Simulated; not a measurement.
`F[SiH](F)[AlH2]` + `N=C=CO` → `N=C=C[O][AlH2]` + `F[SiH2]F`  (cleavage of the Al–Si bond)

Isolated molecules relaxed with PBE0-D4/def2-TZVP; ΔE leaves out vibrations. CCSD(T)/CBS adds triple-zeta CCSD(T) − MP2 to the extrapolated MP2 energy (def2 sets, frozen cores). This one scheme is used for every species. DFT in def2-TZVPP. One conformer a species, not always the lowest.

`F[SiH](F)[AlH2]`:

Cartesian coordinates in Å:
```
F -0.735 0.909 1.814
Si 0.424 0.542 0.772
F 1.450 -0.413 1.545
Al -0.559 -0.688 -1.145
H 1.160 1.810 0.516
H -0.407 -0.114 -2.616
H -1.334 -2.046 -0.885
```

`N=C=CO`:

Cartesian coordinates in Å:
```
N -1.036 -1.423 -0.428
C -0.378 -0.392 -0.320
C 0.474 0.602 -0.261
O 1.182 0.993 0.847
H -2.030 -1.305 -0.219
H 0.632 1.231 -1.125
H 1.156 0.293 1.506
```

`N=C=C[O][AlH2]`:

Cartesian coordinates in Å:
```
N 1.089 2.079 0.508
C 0.270 1.192 0.718
C -0.726 0.350 0.877
O -1.099 -0.586 -0.032
Al -0.300 -1.497 -1.224
H 2.040 1.856 0.810
H -1.306 0.389 1.792
H 1.272 -1.382 -1.343
H -1.240 -2.400 -2.107
```

`F[SiH2]F`:

Cartesian coordinates in Å:
```
F -0.059 0.616 -1.426
Si 0.015 -0.051 0.011
F -0.434 1.033 1.078
H -0.938 -1.175 0.055
H 1.416 -0.423 0.282
```

CCSD(T)/CBS gives -162.4 kJ/mol.

Task: Another level gave -143.3 kJ/mol. Which?
A. PBE0/def2-TZVPP
B. BHLYP/def2-TZVPP
C. PBE-QIDH/def2-TZVPP
D. PBE-D4/def2-TZVPP

Result: A. PBE0 -143.3, PBE-QIDH -158.9, PBE-D4 -138.3, BHLYP -168.2 kJ/mol.

Largest T1 diagnostic among the species: 0.015.

At CCSD(T), def2-SVP lies −7.5 kJ/mol from the extrapolated value and def2-TZVPP −1.8 kJ/mol. From PBE to PBE0 (25 % exact exchange), in def2-TZVPP and without D4, ΔE moves by −6.0 kJ/mol. Leaving LDA and LC-ωPBE aside and taking each functional with its dispersion term where it has one, the values, not all of them listed here, spread over 30.1 kJ/mol, from BHLYP-D4 to PBE-D4. LDA lies −7.4 kJ/mol from PBE without D4.

CCSD(T)/CBS has its own doubt, a few kJ/mol and more with outer-core shells, so smaller differences from it don't rank the levels.

Wall-clock times of runs on species here (5 to 9 atoms): PBE-D4/def2-TZVPP single point (4 runs), 0.55 to 6.6 s each; LC-wPBE/def2-TZVPP single point (4 runs), 0.55 to 8 s each; BHLYP-D4/def2-TZVPP single point (4 runs), 0.6 to 9 s each; CCSD(T)/def2-SVP single point (4 runs), 0.3 to 7 s each; CCSD(T)/def2-TZVPP single point (4 runs), 1.7 s to 1.7 min each; PBE0-D4/def2-TZVP vibrational analysis (4 runs), 4.1 s to 3.3 min each. They ran on 2 to 4 threads of various Arm Neoverse and Intel Xeon processors. The hosts were shared, so the times are rough. The program was a development build.
